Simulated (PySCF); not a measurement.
Match the calculated data to a structure.

All candidates are C5H14AlN.

| technique | computed result |
| --- | --- |
| Triplet | lowest triplet excitation (Tamm–Dancoff): 4.47 eV [TDA wB97X-D/def2-SVPD] |
| Dipole | 5.36 D [wB97X-D/def2-SVPD] |
| 1H NMR | chemical shifts (computed TMS as zero) by class: 6.11 (1 H), 5.75 (1 H), 5.65 (1 H), 4.18 (3 H), 3.57 (2 H), 2.47 (6 H) ppm [GIAO PBE/pcSseg-1] |
| 13C NMR | chemical shifts (computed TMS as zero) by class: 135.8 (1 C), 132.0 (1 C), 63.6 (1 C), 43.7 (2 C) ppm [GIAO PBE/pcSseg-1] |
| XPS | C1s 290.8, C1s 291.1, C1s 292.0 (×2), C1s 292.0, N1s 406.3, Al1s 1565.1 eV [ΔSCF SCAN, pcX-2 on the ionised atom, pcseg-1 elsewhere, spin-free X2C] |
| UV, strongest line | among the 10 lowest singlet transitions: S5 at 7.46 eV (166 nm, f = 0.515) [TDDFT wB97X-D/def2-SVPD] |
| UV, first state | lowest singlet excitation: 6.77 eV (183 nm, f = 0.008) [TDDFT wB97X-D/def2-SVPD] |
| NMR, other nuclei | isotropic shieldings of nuclei other than C and H, by class: 205 (1 N), 387 (1 Al) ppm [GIAO PBE/pcSseg-1] |
| Rotational structure | rotational constants A, B, C: 3.571, 1.211, 1.160 GHz [PBE0-D3(BJ)/def2-SVP] |

The electronic properties come from PySCF, for the isolated species, density fitting. Levels stand in brackets. Isolated species at its PBE0-D3(BJ)/def2-SVP geometry (one conformer only). NMR classes are plain means over equivalent atoms (diastereotopic ones count apart unless rotation or inversion swaps them), as if these changed places fast.

Question: Which candidate is it?
A. `C[N+]1(C)CC[CH2][AlH2-]1`
B. `C=CC[N+](C)(C)[AlH3-]`
C. `CC[CH2][AlH][N](C)C`

Answer: B. It is `C=CC[N+](C)(C)[AlH3-]`. Numbering: `[CH2:1]=[CH:2][CH2:3][N+:4]([CH3:5])([CH3:6])[AlH3-:7]`. 5 carbons fall into 4 classes; from least to most shielded: alkene CH carbon [C2] (135.8 ppm), terminal =CH2 carbon [C1] (132.0 ppm), sp3 carbon bound to nitrogen [C3] (63.6 ppm), N-methyl carbon [C5/C6] (43.7 ppm, 2 C). Hydrogen classes from least to most shielded: 1 H on an alkene CH carbon, C2 (6.11 ppm), 1 H on a terminal =CH2 carbon, C1 (5.75 ppm), 1 H on a terminal =CH2 carbon, C1 (5.65 ppm), 3 H on an aluminium bonded to N and 3 H, Al7 (4.18 ppm), 2 H on an sp3 carbon bound to nitrogen, C3 (3.57 ppm, a mean of values up to 0.5 ppm apart in this geometry), 6 H on 2 N-methyl carbons, C5/C6 (2.47 ppm, a mean of values up to 0.6 ppm apart in this geometry). The other shieldings belong to: 205 ppm, nitrogen bonded to Al and 3 C [N4]; 387 ppm, aluminium bonded to N and 3 H [Al7]. The core levels belong to: C1s 290.8 eV, terminal =CH2 carbon [C1]; C1s 291.1 eV, alkene CH carbon [C2]; C1s 292.0 eV, N-methyl carbon [C5/C6]; C1s 292.0 eV, sp3 carbon bound to nitrogen [C3]; N1s 406.3 eV, nitrogen bonded to Al and 3 C [N4]; Al1s 1565.1 eV, aluminium bonded to N and 3 H [Al7]. One atom of each topological class was ionised and stands for its class. The optimised geometry has point group C1 and is an asymmetric top.

The others, at the same levels:
- `CC[CH2][AlH][N](C)C` fails: its computed 13C shifts are 43.8 (2 C), 23.2 (1 C), 22.4 (1 C), 13.8 (1 C) ppm, core binding energies are C1s 289.4, C1s 290.3, C1s 290.4, C1s 291.2 (×2), N1s 403.7, Al1s 1565.8 eV and 1H shifts are 4.74 (1 H), 2.88 (6 H), 1.41 (2 H), 1.03 (3 H), 0.22 (2 H) ppm.
- `C[N+]1(C)CC[CH2][AlH2-]1` fails: its computed core binding energies are C1s 288.9, C1s 290.5, C1s 291.7, C1s 292.0 (×2), N1s 406.2, Al1s 1564.9 eV, rotational constant A is 2.777 GHz (against 3.571 GHz) and smallest rotational constant is 1.555 GHz (against 1.160 GHz).

Each candidate is one conformer, not necessarily the lowest. Dipoles, sizes and rotational constants follow the conformer. The torsions of the flexible species, by atom-mapped SMILES:
- `[CH2:1]=[CH:2][CH2:3][N+:4]([CH3:5])([CH3:6])[AlH3-:7]`: C1–C2–C3–N4 -115°, C2–C3–N4–C5 63°
- `[CH3:1][CH2:2][CH2:3][AlH:4][N:5]([CH3:6])[CH3:7]`: C1–C2–C3–Al4 -179°, C2–C3–Al4–N5 69°, C3–Al4–N5–C6 2°

The conformers of `C[N+]1(C)CC[CH2][AlH2-]1` aren't listed.

Timing: 8 timed runs behind this (inputs of 21 atoms) took 49 s to 5.8 min of wall time each (median 2.4 min), on one thread of Arm Neoverse V1 (where recorded). Of these: PBE/pcSseg-1 NMR shielding (2 runs), 49 s each; PBE0-D3(BJ)/def2-SVP geometry optimisation (2 runs), 2.4 to 3.1 min each; TDDFT wB97X-D/def2-SVPD, 5.8 min. This isn't a like-for-like benchmark. Some hosts were shared, so the times are rough.
